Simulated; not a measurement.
## Nudged elastic band run: C4H12Si2

Input file:

```yaml
crystal:
  periodic: [false, false, false]
  atoms:
    - { symbol: C, position_ang: [-2.216687, -0.904253, -0.314502] }
    - { symbol: Si, position_ang: [-0.813124, -0.668744, 0.902133] }
    - { symbol: C, position_ang: [0.322868, 0.713239, 0.345717] }
    - { symbol: C, position_ang: [-0.080703, 2.124067, 0.796258] }
    - { symbol: C, position_ang: [1.419271, 0.535605, -0.408082] }
    - { symbol: Si, position_ang: [2.080481, -1.071923, -1.075752] }
    - { symbol: H, position_ang: [-2.89038, -1.699987, 0.014802] }
    - { symbol: H, position_ang: [-2.807326, 0.009638, -0.419529] }
    - { symbol: H, position_ang: [-1.841594, -1.173548, -1.305311] }
    - { symbol: H, position_ang: [-0.06717, -1.89896, 1.02269] }
    - { symbol: H, position_ang: [-1.357878, -0.329916, 2.195777] }
    - { symbol: H, position_ang: [0.614227, 2.879622, 0.409312] }
    - { symbol: H, position_ang: [-1.093328, 2.373804, 0.445202] }
    - { symbol: H, position_ang: [-0.095035, 2.195927, 1.894074] }
    - { symbol: H, position_ang: [1.994827, 1.433382, -0.669506] }
    - { symbol: H, position_ang: [3.053303, -0.794036, -2.103101] }
    - { symbol: H, position_ang: [2.720279, -1.842544, -0.035049] }
    - { symbol: H, position_ang: [1.020671, -1.870172, -1.643234] }
basis:
  gaussian: { orbitals: STO-3G }
hamiltonian:
  xc: r2scanh
neb:
  order_check: false
  images: 9
  f_tol: 0.05
  max_iterations: 17
  final_atoms:
    - { symbol: C, position_ang: [-2.1977111, -0.98322916, -0.14692365] }
    - { symbol: Si, position_ang: [-0.73379712, -0.6589113, 0.97479019] }
    - { symbol: C, position_ang: [0.32086667, 0.7361024, 0.30257876] }
    - { symbol: C, position_ang: [-0.09928655, 2.14948777, 0.72940572] }
    - { symbol: C, position_ang: [1.37256128, 0.56438379, -0.51365508] }
    - { symbol: Si, position_ang: [2.03915601, -1.04679775, -1.16758925] }
    - { symbol: H, position_ang: [-2.82032833, -1.79108881, 0.24700631] }
    - { symbol: H, position_ang: [-2.82725084, -0.09506399, -0.24517927] }
    - { symbol: H, position_ang: [-1.87175609, -1.27262908, -1.14928742] }
    - { symbol: H, position_ang: [0.05856404, -1.8603621, 1.09191414] }
    - { symbol: H, position_ang: [-1.21179182, -0.29062696, 2.28670984] }
    - { symbol: H, position_ang: [0.54848606, 2.91078686, 0.27722017] }
    - { symbol: H, position_ang: [-1.1374588, 2.35694198, 0.42850154] }
    - { symbol: H, position_ang: [-0.0540491, 2.25921431, 1.82328491] }
    - { symbol: H, position_ang: [1.90413389, 1.46804912, -0.83992457] }
    - { symbol: H, position_ang: [2.75945466, -1.76538929, -0.1423852] }
    - { symbol: H, position_ang: [0.97064464, -1.89086528, -1.64539888] }
    - { symbol: H, position_ang: [2.94226448, -0.77880148, -2.25916927] }
  initial_path:
    images:
      - { positions_ang: [[-2.216687, -0.904253, -0.314502], [-0.813124, -0.668744, 0.902133], [0.322868, 0.713239, 0.345717], [-0.080703, 2.124067, 0.796258], [1.419271, 0.535605, -0.408082], [2.080481, -1.071923, -1.075752], [-2.89038, -1.699987, 0.014802], [-2.807326, 0.009638, -0.419529], [-1.841594, -1.173548, -1.305311], [-0.06717, -1.89896, 1.02269], [-1.357878, -0.329916, 2.195777], [0.614227, 2.879622, 0.409312], [-1.093328, 2.373804, 0.445202], [-0.095035, 2.195927, 1.894074], [1.994827, 1.433382, -0.669506], [3.053303, -0.794036, -2.103101], [2.720279, -1.842544, -0.035049], [1.020671, -1.870172, -1.643234]] }
      - { positions_ang: [[-2.203913, -0.93568179, -0.28234007], [-0.81754716, -0.6603523, 0.92444555], [0.31117462, 0.71284113, 0.33564174], [-0.06482756, 2.12311253, 0.78640797], [1.40528843, 0.53020899, -0.43390066], [2.07670073, -1.05793698, -1.10957163], [-2.88018613, -1.71620946, 0.06224829], [-2.80017972, -0.01509233, -0.41273411], [-1.83499657, -1.21383826, -1.25911348], [-0.0594239, -1.88707965, 1.08249122], [-1.36687148, -0.29062196, 2.22044396], [0.6134036, 2.87825901, 0.39536759], [-1.103636, 2.37595008, 0.44205441], [-0.08206461, 2.19922843, 1.8879076], [1.97914836, 1.41974581, -0.70521465], [3.14833235, -0.82797615, -1.89392301], [2.48224085, -1.9126996, -0.1363195], [1.16005918, -1.7106565, -1.85199222]] }
      - { positions_ang: [[-2.191139, -0.96711059, -0.25017815], [-0.82197032, -0.65196059, 0.94675809], [0.29948123, 0.71244326, 0.32556649], [-0.04895213, 2.12215806, 0.77655794], [1.39130587, 0.52481297, -0.45971932], [2.07292046, -1.04395096, -1.14339125], [-2.86999227, -1.73243191, 0.10969458], [-2.79303343, -0.03982266, -0.40593921], [-1.82839913, -1.25412853, -1.21291595], [-0.0516778, -1.8751993, 1.14229245], [-1.37586495, -0.25132792, 2.24511093], [0.6125802, 2.87689602, 0.38142318], [-1.11394401, 2.37809616, 0.43890681], [-0.06909421, 2.20252985, 1.88174119], [1.96346972, 1.40610963, -0.74092331], [3.24336171, -0.86191629, -1.68474503], [2.24420269, -1.98285521, -0.23758999], [1.29944737, -1.55114099, -2.06075044]] }
      - { positions_ang: [[-2.17836499, -0.99853938, -0.21801622], [-0.82639348, -0.64356889, 0.96907064], [0.28778785, 0.71204539, 0.31549123], [-0.03307669, 2.12120359, 0.76670791], [1.3773233, 0.51941696, -0.48553799], [2.06914019, -1.02996493, -1.17721088], [-2.8597984, -1.74865437, 0.15714087], [-2.78588715, -0.06455299, -0.39914432], [-1.8218017, -1.29441879, -1.16671843], [-0.0439317, -1.86331894, 1.20209367], [-1.38485843, -0.21203388, 2.26977789], [0.6117568, 2.87553303, 0.36747877], [-1.12425201, 2.38024223, 0.43575922], [-0.05612382, 2.20583128, 1.87557479], [1.94779108, 1.39247344, -0.77663196], [3.33839106, -0.89585644, -1.47556704], [2.00616454, -2.05301081, -0.33886049], [1.43883555, -1.39162549, -2.26950866]] }
      - { positions_ang: [[-2.16559099, -1.02996818, -0.1858543], [-0.83081664, -0.63517719, 0.99138318], [0.27609447, 0.71164752, 0.30541597], [-0.01720125, 2.12024912, 0.75685788], [1.36334073, 0.51402095, -0.51135665], [2.06535992, -1.01597891, -1.2110305], [-2.84960454, -1.76487682, 0.20458716], [-2.77874087, -0.08928333, -0.39234942], [-1.81520427, -1.33470905, -1.12052091], [-0.03618559, -1.85143859, 1.2618949], [-1.3938519, -0.17273984, 2.29444486], [0.6109334, 2.87417004, 0.35353435], [-1.13456002, 2.38238831, 0.43261162], [-0.04315343, 2.20913271, 1.86940838], [1.93211244, 1.37883725, -0.81234062], [3.43342042, -0.92979659, -1.26638905], [1.76812638, -2.12316642, -0.44013099], [1.57822374, -1.23210999, -2.47826688]] }
      - { positions_ang: [[-2.15281699, -1.06139697, -0.15369237], [-0.8352398, -0.62678548, 1.01369573], [0.26440108, 0.71124965, 0.29534072], [-0.00132582, 2.11929465, 0.74700785], [1.34935816, 0.50862494, -0.53717531], [2.06157965, -1.00199289, -1.24485013], [-2.83941067, -1.78109928, 0.25203345], [-2.77159458, -0.11401366, -0.38555453], [-1.80860683, -1.37499932, -1.07432338], [-0.02843949, -1.83955824, 1.32169612], [-1.40284538, -0.13344579, 2.31911182], [0.61011, 2.87280705, 0.33958994], [-1.14486802, 2.38453439, 0.42946403], [-0.03018304, 2.21243413, 1.86324198], [1.9164338, 1.36520106, -0.84804927], [3.52844977, -0.96373674, -1.05721106], [1.53008823, -2.19332202, -0.54140149], [1.71761192, -1.07259448, -2.6870251]] }
      - { positions_ang: [[-2.16179581, -1.04576341, -0.15233863], [-0.81495127, -0.63321065, 1.00591462], [0.2756942, 0.7162202, 0.29678833], [-0.02091796, 2.12533327, 0.74348742], [1.35399879, 0.51977671, -0.53247126], [2.05709493, -1.01095386, -1.22939795], [-2.83559421, -1.78309719, 0.25102802], [-2.78272583, -0.11022372, -0.35747948], [-1.82123668, -1.35452527, -1.08931619], [-0.01103879, -1.84371901, 1.27573973], [-1.36463467, -0.16488203, 2.31263143], [0.59778521, 2.88040301, 0.32711599], [-1.14338618, 2.37901591, 0.42927153], [-0.03495625, 2.22179017, 1.85525056], [1.91397382, 1.38577068, -0.84642433], [3.37465075, -1.12406725, -0.87424589], [1.41819951, -2.13283067, -0.76220097], [1.96254243, -1.01383588, -2.60145393]] }
      - { positions_ang: [[-2.17077463, -1.03012985, -0.15098488], [-0.79466273, -0.63963581, 0.99813351], [0.28698732, 0.72119075, 0.29823594], [-0.04051011, 2.1313719, 0.73996699], [1.35863941, 0.53092848, -0.52776722], [2.0526102, -1.01991483, -1.21394577], [-2.83177774, -1.78509509, 0.25002259], [-2.79385708, -0.10643379, -0.32940442], [-1.83386653, -1.33405122, -1.104309], [0.00636192, -1.84787979, 1.22978333], [-1.32642396, -0.19631826, 2.30615103], [0.58546043, 2.88799897, 0.31464203], [-1.14190433, 2.37349742, 0.42907903], [-0.03972946, 2.2311462, 1.84725915], [1.91151384, 1.40634029, -0.84479939], [3.22085173, -1.28439776, -0.69128072], [1.30631079, -2.07233932, -0.98300044], [2.20747295, -0.95507728, -2.51588277]] }
      - { positions_ang: [[-2.17975345, -1.01449628, -0.14963114], [-0.77437419, -0.64606098, 0.99035241], [0.29828043, 0.7261613, 0.29968355], [-0.06010226, 2.13741052, 0.73644657], [1.36328003, 0.54208025, -0.52306317], [2.04812547, -1.02887581, -1.1984936], [-2.82796127, -1.787093, 0.24901717], [-2.80498834, -0.10264386, -0.30132937], [-1.84649638, -1.31357718, -1.11930181], [0.02376263, -1.85204056, 1.18382693], [-1.28821324, -0.22775449, 2.29967063], [0.57313564, 2.89559493, 0.30216808], [-1.14042249, 2.36797894, 0.42888653], [-0.04450268, 2.24050224, 1.83926774], [1.90905385, 1.4269099, -0.84317445], [3.06705271, -1.44472827, -0.50831555], [1.19442208, -2.01184798, -1.20379992], [2.45240346, -0.89631868, -2.4303116]] }
      - { positions_ang: [[-2.18873227, -0.99886272, -0.14827739], [-0.75408565, -0.65248614, 0.9825713], [0.30957355, 0.73113185, 0.30113115], [-0.0796944, 2.14344914, 0.73292614], [1.36792066, 0.55323202, -0.51835912], [2.04364074, -1.03783678, -1.18304142], [-2.8241448, -1.78909091, 0.24801174], [-2.81611959, -0.09885392, -0.27325432], [-1.85912624, -1.29310313, -1.13429462], [0.04116334, -1.85620133, 1.13787054], [-1.25000253, -0.25919073, 2.29319024], [0.56081085, 2.90319089, 0.28969412], [-1.13894064, 2.36246046, 0.42869404], [-0.04927589, 2.24985827, 1.83127632], [1.90659387, 1.44747951, -0.84154951], [2.91325368, -1.60505878, -0.32535037], [1.08253336, -1.95135663, -1.4245994], [2.69733397, -0.83756008, -2.34474044]] }
      - { positions_ang: [[-2.1977111, -0.98322916, -0.14692365], [-0.73379712, -0.6589113, 0.97479019], [0.32086667, 0.7361024, 0.30257876], [-0.09928655, 2.14948777, 0.72940572], [1.37256128, 0.56438379, -0.51365508], [2.03915601, -1.04679775, -1.16758925], [-2.82032833, -1.79108881, 0.24700631], [-2.82725084, -0.09506399, -0.24517927], [-1.87175609, -1.27262908, -1.14928742], [0.05856404, -1.8603621, 1.09191414], [-1.21179182, -0.29062696, 2.28670984], [0.54848606, 2.91078686, 0.27722017], [-1.1374588, 2.35694198, 0.42850154], [-0.0540491, 2.25921431, 1.82328491], [1.90413389, 1.46804912, -0.83992457], [2.75945466, -1.76538929, -0.1423852], [0.97064464, -1.89086528, -1.64539888], [2.94226448, -0.77880148, -2.25916927]] }
```

Run as:

```bash
$ dft run input.yaml --threads 1 --pin off --max-ram 2048MiB --backend cpu --events-out ev --progress --plain --runs-dir out
```

Output, in part (warnings, iteration lines, the closing report on the highest movable image, with atoms numbered from 0):

```
NEB end point (image 0): max|allowed force component| = 8.139e-3 eV/Å (the criterion of neb.relax_end_points is 1.000e-2)
NEB end point (image 10): max|allowed force component| = 1.231e-2 eV/Å (the criterion of neb.relax_end_points is 1.000e-2)
NEB iter   1: max|band force component| = 5.782e0 eV/Å  barrier→ = 1.1464 eV  barrier← = 1.1464 eV  Δτ_max = 0.1321 Å  (243 SCF iters)
NEB iter   2: max|band force component| = 1.128e0 eV/Å  barrier→ = 0.0954 eV  barrier← = 0.0954 eV  Δτ_max = 0.1229 Å  (233 SCF iters)
NEB iter   3: max|band force component| = 6.191e-1 eV/Å  barrier→ = 0.0602 eV  barrier← = 0.0602 eV  Δτ_max = 0.1545 Å  (227 SCF iters)
NEB iter   4: max|band force component| = 3.979e-1 eV/Å  barrier→ = 0.0416 eV  barrier← = 0.0416 eV  CI = image 8  Δτ_max = 0.0925 Å  (226 SCF iters)
NEB iter   5: max|band force component| = 1.108e-1 eV/Å  barrier→ = 0.0290 eV  barrier← = 0.0290 eV  CI = image 4  Δτ_max = 0.0184 Å  (221 SCF iters)
NEB iter   6: max|band force component| = 4.229e-2 eV/Å  barrier→ = 0.0284 eV  barrier← = 0.0284 eV  CI = image 4  Δτ_max = 0.0000 Å  (380 SCF iters)
Total energy: -19861.84131057 eV, -729.9092053240 hartree
Atom 0 at    -2.166851    -1.006607    -0.211991 Å, force    -0.003276    -0.001194    -0.009296 eV/Å
Atom 1 at    -0.799321    -0.633937     1.011536 Å, force     0.002044     0.008391     0.004772 eV/Å
Atom 2 at     0.319216     0.716029     0.346897 Å, force     0.002795    -0.029221    -0.011538 eV/Å
Atom 3 at    -0.066003     2.138733     0.779107 Å, force    -0.009099     0.014706     0.006464 eV/Å
Atom 4 at     1.365800     0.535325    -0.474989 Å, force     0.001299     0.025346    -0.001810 eV/Å
Atom 5 at     2.040942    -1.041063    -1.195409 Å, force    -0.002261    -0.001174     0.002610 eV/Å
Atom 6 at    -2.841934    -1.773986     0.176355 Å, force     0.002739    -0.000529     0.001458 eV/Å
Atom 7 at    -2.763155    -0.115013    -0.422630 Å, force     0.003822    -0.004188     0.000738 eV/Å
Atom 8 at    -1.763768    -1.367678    -1.161668 Å, force     0.002669    -0.000943     0.000161 eV/Å
Atom 9 at    -0.053457    -1.839973     1.277307 Å, force    -0.001489    -0.002306     0.006381 eV/Å
Atom 10 at    -1.383171    -0.172689     2.248542 Å, force    -0.004306     0.003438    -0.000962 eV/Å
Atom 11 at     0.609647     2.884703     0.342538 Å, force    -0.001292    -0.001824    -0.001325 eV/Å
Atom 12 at    -1.093595     2.378629     0.465755 Å, force     0.007821    -0.003485     0.004433 eV/Å
Atom 13 at    -0.033519     2.239583     1.874155 Å, force     0.001012    -0.001683     0.000267 eV/Å
Atom 14 at     1.899073     1.442560    -0.790534 Å, force     0.002764    -0.003732     0.000922 eV/Å
Atom 15 at     3.470390    -0.916965    -1.343118 Å, force     0.001300    -0.004241    -0.003242 eV/Å
Atom 16 at     1.749051    -2.183055    -0.366397 Å, force    -0.002763     0.000583     0.000587 eV/Å
Atom 17 at     1.473358    -1.273396    -2.503556 Å, force    -0.003778     0.002055    -0.000619 eV/Å
Dipole moment:    -0.061442     0.016296     0.009969 e Å
```

It converged. A vibrational analysis at the climbing image gives one clearly imaginary mode, 81i cm⁻¹, and a faint second one (17i cm⁻¹) that may be numerical noise or a soft torsion: probably a first-order saddle point. Limits of this set-up: minimal basis.

Final band (atoms are numbered from 1 in the order of the input):

| image | path coordinate (Å) | energy (kJ/mol) | dihedral C3–C5–Si6–H17 (°) |
| --- | --- | --- | --- |
| 0 | 0.00 | 0.0 | -75 |
| 1 | 0.48 | 0.5 | -63 |
| 2 | 0.96 | 1.6 | -51 |
| 3 | 1.45 | 2.5 | -39 |
| 4 | 1.93 | 2.7 | -27 |
| 5 | 2.42 | 2.4 | -14 |
| 6 | 2.90 | 2.0 | -2 |
| 7 | 3.39 | 1.4 | 10 |
| 8 | 3.88 | 0.9 | 22 |
| 9 | 4.36 | 0.3 | 34 |
| 10 | 4.85 | 0.0 | 46 |

Run time: 7.8 min on 1 thread of Arm Neoverse V1, on a shared host, peak memory 0.17 GiB.
